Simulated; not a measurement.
Reaction (formal exchange of groups at a Ge–Si bond): `[NH2][GeH2][SiH2]F` + `C=CCCl` → `[NH2][GeH2][Cl]` + `C=CC[SiH2]F`

Calculated with an electronic-structure code (gas phase, PBE0-D4/def2-TZVP geometries, no zero-point term in ΔE). CBS: MP2 limit from def2 TZ/QZ plus the TZ coupled-cluster correction, frozen cores. Functionals use def2-TZVPP. For Ge outer-core shells are correlated without core-valence functions, which leaves a few kJ/mol of doubt a bond. Scalar relativity is left out up to krypton. One conformer a species, not always the lowest.

```json
{"level": "PBE-D4", "ΔE (kcal/mol)": "-34.0", "difference from CCSD(T)/CBS": "2.7"}
{"level": "B2PLYP", "ΔE (kcal/mol)": "-37.2", "difference from CCSD(T)/CBS": "-0.5"}
{"level": "r2SCAN", "ΔE (kcal/mol)": "-37.3", "difference from CCSD(T)/CBS": "-0.6"}
{"level": "PBE0", "ΔE (kcal/mol)": "-35.7", "difference from CCSD(T)/CBS": "1.0"}
{"level": "HF/def2-TZVPP", "ΔE (kcal/mol)": "-39.8", "difference from CCSD(T)/CBS": "-3.1"}
{"level": "MP2/def2-TZVPP", "ΔE (kcal/mol)": "-39.5", "difference from CCSD(T)/CBS": "-2.8"}
{"level": "SCS-MP2/def2-TZVPP", "ΔE (kcal/mol)": "-38.5", "difference from CCSD(T)/CBS": "-1.8"}
{"level": "CCSD(T)/def2-TZVPP", "ΔE (kcal/mol)": "-37.2", "difference from CCSD(T)/CBS": "-0.5"}
{"level": "MP2/CBS(def2)", "ΔE (kcal/mol)": "-39.0", "difference from CCSD(T)/CBS": "-2.3"}
{"level": "CCSD/CBS(def2)", "ΔE (kcal/mol)": "-37.0", "difference from CCSD(T)/CBS": "-0.3"}
{"level": "CCSD(T)/CBS", "ΔE (kcal/mol)": "-36.7", "difference from CCSD(T)/CBS": "0"}
```

Largest T1 diagnostic among the species: 0.011.

From PBE to PBE0 (25 % exact exchange), in def2-TZVPP and without D4, ΔE moves by −1.9 kcal/mol.

CCSD(T)/CBS has its own doubt, a few kJ/mol and more with outer-core shells, so smaller differences from it don't rank the levels.

Wall times of runs on species here (7 to 12 atoms): PBE-D4/def2-TZVPP single point (4 runs), 1.6 to 3.6 s each on 2 to 4 threads; PBE0-D4/def2-TZVPP single point (4 runs), 1.6 to 4.6 s each on 2 to 4 threads; CCSD(T)/def2-TZVPP single point (4 runs), 2.2 s to 2.9 min each on 2 to 4 threads, plus one NVIDIA H100 GPU for one of the runs; PBE0-D4/def2-TZVP vibrational analysis (3 runs), 64 to 81 s each on 2 to 4 threads, plus one NVIDIA H100 GPU for one of the runs. They ran on AMD EPYC 7R13 or Arm Neoverse V1 (where recorded). Some hosts and some GPUs were shared, and the program was a development build.
